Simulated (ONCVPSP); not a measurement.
**Cutoff test, antimony, ONCV**

- Element: Sb (Z = 51)
- Generator: ONCVPSP 4.0.1
- Type: optimised norm-conserving Vanderbilt (ONCV)
- Functional: LDA (Perdew-Wang 92)
- Relativity: scalar-relativistic
- Frozen core: [Kr]
- Valence charge: 15
- Reference configuration: 4d10 5s2 5p3
- Partial waves: 5s: rc 1.80 bohr, ncon 3, nbas 8, qcut 2.8 1/bohr, 1 projector; 5p: rc 2.20 bohr, ncon 3, nbas 6, qcut 3.2 1/bohr, 2 projectors, debl 3.6 Ha; 4d: rc 1.15 bohr, ncon 4, nbas 9, qcut 12.6 1/bohr, 2 projectors, debl 2.7 Ha
- Local potential: polynomial inside 0.80 bohr (lpopt 5, dvloc0 0 Ha)
- Core correction: Teter function, fcfact 2.5, rcfact 1.3

Problem. For each optimised wave give the share of its norm inside rc, the residual kinetic energy above qcut (Ha) and the cutoffs (Ha) for errors of 10, 1, 0.1 and 0.01 mHa per electron.

Solution.

| wave | norm inside rc | residual KE | 10 mHa | 1 mHa | 0.1 mHa | 0.01 mHa |
| --- | --- | --- | --- | --- | --- | --- |
| 5s | 0.320 | 1.5e-02 | 4.4 | 36.0 | 72.5 | not reached |
| 5p | 0.290 | 1.3e-03 | 1.6 | 5.6 | 20.8 | 34.7 |
| p projector 2 | 0.161 | 9.2e-02 | 13.1 | 28.3 | 35.4 | 58.4 |
| 4d | 0.672 | 2.1e-07 | 39.9 | 51.0 | 60.5 | 68.2 |
| d projector 2 | 0.046 | 1.1e-07 | 31.9 | 44.3 | 55.2 | 64.9 |

The occupied waves need 51 Ha and 72 Ha for 1 and 0.1 mHa. Note: ghosts flagged at negative energy: s at -475.6 eV, p at -119.5 eV; no localised positive-energy state flagged. A true bound ghost makes a file unfit for plane-wave use. 4 of 4 tests not solved or not reliable.

Time and hardware: the ONCVPSP run behind this took 5.2 s on one thread (processor not recorded).
